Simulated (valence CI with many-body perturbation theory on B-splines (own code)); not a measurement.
**Sensitivity of CI+MBPT for Au8+**

Computed by relativistic CI+MBPT: three valence electrons over a frozen Dirac-Fock core [Xe] 4f14, a basis of 6 s, 6 p, 5 d, 5 f, 1 g functions for each j, with the one-electron correlation potential Σ1 (screened to all orders), the two-electron term Σ2, the three-electron term Σ3, Breit, model QED; selected single and double excitations, second order for the rest, scaled by the run's own slope (own B-spline code, finite nucleus).

No measured levels were compared; by estimate terms of the open shell hold to 2 to 4 % of their energy, and close levels can change places; different configurations can be misplaced against each other by 1,000 to 8,000 cm⁻¹. Only levels of the ground parity were solved; by the run's estimate the other parity begins above the list, which can be wrong where configurations are misplaced.

The reference run has the lowest level (5d3/2^3) J=3/2 and an ionisation energy of 131.100 eV. Its largest variational space holds 3609 state functions.

Levels are named by their leading jj configuration (3d3/2^4 stands for four electrons in 3d with j = 3/2), which in mixed levels can hold well under half, so a name can repeat and another be missing. Letters in brackets count levels of one name in rising energy.

Changed runs:
A. Davidson tolerance 2e-05 → 0.0003
B. cutoff of virtual states (hartree) 12482 → 7000; scale of Σ1 1 → 0; scale of Σ2 1 → 0; three-electron term on → off
C. correlating orbitals by l 3 3 3 3 1 → 1 6 2 1 2
D. closed core [Xe] 4f14 → [Xe] 4f14 5d1 (bad on purpose)

Excitation energies of the reference run in cm⁻¹, and shifts in cm⁻¹:

```tsv
Level	Reference	A	B	C
(5d3/2^2 5d5/2) J=5/2	12192	0	-934	+25
(5d3/2^2 5d5/2) J=7/2	20119	0	-1104	+14
(5d3/2^2 5d5/2) J=3/2	21810	0	-851	-77
(5d3/2^2 5d5/2) J=9/2	23804	0	-639	-8.0
(5d3/2^2 5d5/2) J=1/2	25540	0	-822	-87
(5d3/2 5d5/2^2) J=7/2 [a]	36901	0	-1351	-5.6
(5d3/2 5d5/2^2) J=5/2 [a]	38740	0	-1414	-75
(5d3/2 5d5/2^2) J=9/2	38774	0	-1264	-6.3
(5d3/2 5d5/2^2) J=3/2 [a]	44577	0	-2298	-54
(5d3/2 5d5/2^2) J=1/2	46725	0	-2671	-104
(5d3/2 5d5/2^2) J=11/2	49619	0	-693	-44
(5d3/2 5d5/2^2) J=5/2 [b]	53896	0	-1935	-65
Ionisation energy (eV)	131.100	0	-2.611	+0.010
```

No effect on these energies: A.

Run D: It gave no result: the perturbation theory needs a core of closed shells. The program said: "the core must hold closed shells only".

Run times: 4 of the runs behind this needed 36 to 46 s of wall time each, on one thread of Intel Xeon 6975P-C (Granite Rapids). The hosts were shared, so the times are rough.
